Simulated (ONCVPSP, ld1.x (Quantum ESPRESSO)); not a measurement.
Pseudopotentials across the periodic table

Generated with ld1.x 7.5 (TM, RRKJ, ultrasoft, PAW), atompaw 4.2 or ONCVPSP 4.0.1. The cutoff is in Ry: for ld1.x and atompaw files where the sum of valence levels is converged to 10 mRy in a Bessel basis, for ONCV files where the hardest occupied wave has 1 mHa per electron of residual kinetic energy. The error is the largest all-electron minus pseudo excitation energy over each file’s own test configurations (ionisations up to +4, promotions, holes and added fractions of an electron), all of which were solved. The labels leave out finer settings (local radius, basis sizes, second energies), which also bear on the numbers. Spin-polarised tests are not counted. The rows are a selection from randomly drawn settings: files with unsolved tests, undetermined cutoffs or missed reference levels are left out.

A true bound ghost makes a file unfit for plane-wave use even where its test errors are small: the radial tests pick states by their node count and pass the ghost by.

```csv
element,potential,cutoff (Ry),largest error (meV),bound ghosts
Cl,"ONCV, PW91, scalar-relativistic, rc 0.95/1.50/1.30 (spd), local smoothed, core correction yes, reference 3s1 3p6, qcut 5.7/6.5/8.2, projectors 1/3/2",306,+240,none
Cl,"ONCV, PBE, scalar-relativistic, rc 0.80/0.65 (sp), local smoothed, core correction yes, reference 2s2 2p6 3s2 3p3.5, qcut 15.8/17.1, projectors 2/3",284,+3.6,none
Cu,"ONCV, LDA (Perdew-Wang 92), scalar-relativistic, rc 0.75/0.85/0.95 (spd), local smoothed, core correction yes, reference 3s2 3p6 3d10, qcut 8.4/15/19.6, projectors 3/3/2",592,-7.3,s
Zn,"ONCV, LDA (Perdew-Wang 92), scalar-relativistic, rc 1.25/0.80/0.70 (spd), local smoothed, core correction yes, reference 3s2 3p6 3d10 4s1, qcut 12.2/20.9/12, projectors 3/2/1",1202,-6.0,none
Se,"ONCV, PBE, scalar-relativistic, rc 1.65/1.80/1.45 (spd), local smoothed, core correction yes, reference 4s2 4p4, qcut 3.4/5.1/7, projectors 2/1/2",111,-71,none
Cd,"ONCV, PBE, scalar-relativistic, rc 2.35/1.80/1.15 (spd), local smoothed, core correction yes, reference 4p6 4d10 5s1.5 5p0.5, qcut 2.8/7.3/7.7, projectors 2/3/2",111,-27,s
Tl,"TM, PBEsol, scalar-relativistic, rc 2.10/1.95/1.95 (spd), local d, core correction no, reference 6s1 6p0",21,+690,"s, p"
Pu,"ONCV, PBE, scalar-relativistic, rc 2.15/2.45/1.90/1.90 (spdf), local d, core correction yes, reference 5f6 6s2 6p6 7s0.5, qcut 5/6.6/5.2/9.5, projectors 2/1/0/2",72,+90,none
```

Problem. Fill in the row for Ni: ONCV, PBE, scalar-relativistic, rc 1.90/1.55/1.15 (spd), local smoothed, core correction yes, reference 3d8 4s1, qcut 3.7/6/13.3, projectors 2/1/2.

Solution. cutoff 137 Ry, largest error -208 meV, bound ghosts: none.

Problem. Fill in the row for Fr: ONCV, PBE, fully relativistic, rc 2.45/3.65/3.10 (spd), local smoothed, core correction yes, reference 6s2 6p6, qcut 4.1/4.4/3.3, projectors 2/2/2.

Solution. cutoff 15 Ry, largest error +2.6 meV, bound ghosts: none.

Time and hardware: 10 timed runs behind this took 3.8 to 7.6 s of wall time each (median 5.3 s), on one thread (processor not recorded).
